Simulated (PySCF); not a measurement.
# Highest orbital energy against ionisation energy along the 6p block

Calculated with PySCF 2.14, no spin-orbit coupling. Each cell gives −ε(HOMO) / ΔSCF in eV; NIST values include spin-orbit coupling, (s) semi-empirical, (t) theoretical.

```csv
species,UHF,LDA,PBE,PBE0,r2SCAN,NIST (lowest levels)
"Tl²⁺ (aug-cc-pVTZ-PP with ECP60MDF, ECP)",28.410 / 28.157,26.158 / 30.769,25.745 / 30.304,26.633 / 29.954,26.015 / 30.120,29.852
"Pb²⁺ (aug-cc-pVTZ-PP with ECP60MDF, ECP)",30.103 / 29.771,27.840 / 32.614,27.388 / 32.102,28.331 / 31.754,27.578 / 31.847,31.937
"Bi²⁺ (aug-cc-pVTZ-PP with ECP60MDF, ECP)",23.311 / 23.042,19.713 / 23.883,19.580 / 23.634,20.689 / 23.660,19.924 / 23.727,25.571
"Po²⁺ (aug-cc-pVTZ-PP with ECP60MDF, ECP)",25.944 / 25.601,21.934 / 26.366,21.812 / 26.119,23.037 / 26.185,22.222 / 26.274,27.3 ± 0.7 (s)
"At²⁺ (aug-cc-pVTZ-PP with ECP60MDF, ECP)",28.644 / 28.233,24.169 / 28.852,24.067 / 28.626,25.418 / 28.743,24.569 / 28.881,26.58 ± 0.05 (s)
"Rn²⁺ (aug-cc-pVTZ-PP with ECP60MDF, ECP)",28.139 / 27.522,24.388 / 29.034,24.166 / 28.665,25.428 / 28.670,24.443 / 28.596,29.4 ± 1 (s)
```

Problem. How far is −ε(HOMO) from ΔSCF on average for each method, and why?

Solution. UHF 0.37 eV; LDA -4.55 eV; PBE -4.45 eV; PBE0 -3.24 eV; r2SCAN -4.12 eV. Hartree-Fock orbital energies lack relaxation and so exceed the ΔSCF value; semilocal functionals have convex E(N) from self-interaction, so their HOMO lies far too high; exact exchange moves hybrids part of the way back.
